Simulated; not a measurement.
Reactions of CH4Cl2Si, SMILES `C[SiH](Cl)Cl`.

Isolated molecules relaxed with PBE0-D4/def2-TZVP; ΔE leaves out vibrations. CCSD(T)/CBS is the MP2 limit (def2-TZVPP, def2-QZVPP) plus CCSD(T) − MP2 in def2-TZVPP, frozen cores. This one scheme is used for every species, atoms too. DFT in def2-TZVPP. B3LYP here is the variant with VWN-RPA as its local correlation; programs differ in this. Open shells (•) are unrestricted, without spin–orbit coupling. Spin–orbit coupling would lower the free atoms: a little for Cl. One conformer a species, not always the lowest. Close contacts that the SMILES don't draw, and that count in the energies: Al···Cl 2.52 Å in `C[SiH](Cl)[SiH2][AlH2]`.

```json
{"reaction": "`C[SiH](Cl)Cl` + `C=CCC` → `CC[SiH](Cl)Cl` + `C=CC`", "ωB97M-V (eV)": "0.08", "B3LYP-D4 (eV)": "0.07", "CCSD(T)/CBS(def2) (eV)": "0.09"}
{"reaction": "`C[SiH](Cl)Cl` + NH₃ → `C[SiH](N)Cl` + HCl", "ωB97M-V (eV)": "0.41", "B3LYP-D4 (eV)": "0.39", "CCSD(T)/CBS(def2) (eV)": "0.41"}
{"reaction": "`C[SiH](Cl)Cl` → `Cl[Si]Cl` + CH₄", "ωB97M-V (eV)": "1.50", "B3LYP-D4 (eV)": "1.42", "CCSD(T)/CBS(def2) (eV)": "1.59"}
{"reaction": "`C[SiH](Cl)Cl` + `CB[SiH2][AlH2]` → `C[SiH](Cl)[SiH2][AlH2]` + `CBCl`", "ωB97M-V (eV)": "-0.44", "B3LYP-D4 (eV)": "-0.39", "CCSD(T)/CBS(def2) (eV)": "-0.40"}
{"reaction": "`C[SiH](Cl)Cl` → Cl• + `C[SiH]Cl`•", "ωB97M-V (eV)": "5.08", "B3LYP-D4 (eV)": "4.77", "CCSD(T)/CBS(def2) (eV)": "5.03"}
{"reaction": "`C[SiH](Cl)Cl` + H₂ → `Cl[SiH2]Cl` + CH₄", "ωB97M-V (eV)": "-0.10", "B3LYP-D4 (eV)": "-0.14", "CCSD(T)/CBS(def2) (eV)": "-0.11"}
{"reaction": "`C[SiH](Cl)Cl` + `OC(=S)N[SiH3]` → `C[Si]([SiH3])(Cl)Cl` + `NC(O)=S`", "ωB97M-V (eV)": "0.59", "B3LYP-D4 (eV)": "0.51", "CCSD(T)/CBS(def2) (eV)": "0.59"}
{"reaction": "`C[SiH](Cl)Cl` → `[CH2]` (triplet) + `Cl[SiH2]Cl`", "ωB97M-V (eV)": "5.15", "B3LYP-D4 (eV)": "5.02", "CCSD(T)/CBS(def2) (eV)": "5.10"}
{"reaction": "`C[SiH](Cl)Cl` + `S[SiH2]Cl` → `C[SiH](Cl)S[SiH2]Cl` + HCl", "ωB97M-V (eV)": "0.35", "B3LYP-D4 (eV)": "0.31", "CCSD(T)/CBS(def2) (eV)": "0.31"}
```

Largest T1 diagnostic: 0.016, for `NC(O)=S`.

Wall times of runs on species here (2 to 13 atoms): PBE0-D4/def2-TZVPP single point (21 runs), 0.05 to 13 s each on 2 to 4 threads, plus one NVIDIA H100 GPU for one of the runs; CCSD(T)/def2-QZVPP single point (6 runs), 0.15 to 13 s each on 2 threads; CCSD(T)/def2-TZVPP single point (21 runs), 0.1 s to 11 min each on 2 to 4 threads, plus one NVIDIA H100 GPU for 4 of the runs; PBE0-D4/def2-TZVP vibrational analysis (17 runs), 0.15 s to 4.4 min each on 2 to 4 threads, plus one NVIDIA H100 GPU for one of the runs. They ran on various AMD EPYC, Arm Neoverse and Intel Xeon processors (where recorded). Some hosts and some GPUs were shared, and the program was a development build.
